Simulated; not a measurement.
Cost and result up the ladder for nido-2,3-C2B4H8 (F for H, site a on B) (C2H7B4F) (14 atoms). The state is a singlet with charge 0. Geometry: B3LYP-D4/def2-SVP.

```tsv
atom	x (Å)	y (Å)	z (Å)
B1	0.516	1.167	-0.580
B2	-0.865	-0.823	0.768
B3	-1.123	0.402	-0.530
B4	0.272	-0.633	-0.591
C5	1.320	0.366	0.425
C6	0.603	-0.651	1.123
F7	0.960	2.003	-1.541
H8	2.414	0.331	0.398
H9	-1.603	-1.727	1.031
H10	-2.023	0.521	-1.307
H11	0.625	-1.419	-1.417
H12	1.169	-1.440	1.627
H13	-0.682	1.602	-0.133
H14	-1.583	0.301	0.726
```

The program on 4 threads of Arm Neoverse V1 on a shared host. Times are rough, and most runs start from the orbitals of an earlier one. CAM-B3LYP-D4/def2-TZVP serves as the yardstick here, not as an exact answer. Differences are given only for rows in sets of like size (and for xTB, whose basis is part of the method), since another set adds its own error. Binding counts from free atoms at the same level (B doublet, C triplet, F doublet, H doublet; other spins of the atoms weren't run), without zero-point energy or a counterpoise term.

LC-ωPBE has ω = 0.4 bohr⁻¹. HSE06 is defined as in plane-wave codes, on full-range PBE exchange. Correlated methods freeze 7 core orbitals. The rows differ in basis, and correlated rows in double-zeta sets carry the largest basis error.

Correlated methods converge slowly with the basis, most of all in double-zeta sets.

| level | functions | wall time |
| --- | --- | --- |
| PBE-D4/def2-SVP | 133 | 1.3 s |
| PBE0-D4/def2-SVP | 133 | 1.6 s |
| LC-ωPBE/def2-TZVP | 259 | 3.2 s |
| PBE-D4/def2-TZVP (with forces) | 259 | 3.4 s |
| HSE06-D4/def2-TZVP | 259 | 3.7 s |
| MP2/def2-TZVP | 259 | 3.8 s |
| PBE0-D4/def2-TZVP | 259 | 4 s |
| CAM-B3LYP-D4/def2-TZVP | 259 | 4 s |
| r2SCAN-D4/def2-TZVP | 259 | 5.5 s |
| CCSD(T)/def2-SVP | 133 | 16 s |

Task: Estimate what each level gives for the binding energy per atom (eV).

Result: 
| level | binding energy per atom (eV) | difference from CAM-B3LYP-D4/def2-TZVP (eV) |
| --- | --- | --- |
| PBE-D4/def2-SVP | 4.48 | – |
| PBE0-D4/def2-SVP | 4.43 | – |
| LC-ωPBE/def2-TZVP | 4.33 | 0.04 |
| PBE-D4/def2-TZVP (with forces) | 4.42 | 0.12 |
| HSE06-D4/def2-TZVP | 4.36 | 0.07 |
| MP2/def2-TZVP | 4.26 | -0.04 |
| PBE0-D4/def2-TZVP | 4.36 | 0.06 |
| CAM-B3LYP-D4/def2-TZVP | 4.29 | 0.00 |
| r2SCAN-D4/def2-TZVP | 4.35 | 0.06 |
| CCSD(T)/def2-SVP | 4.13 | – |
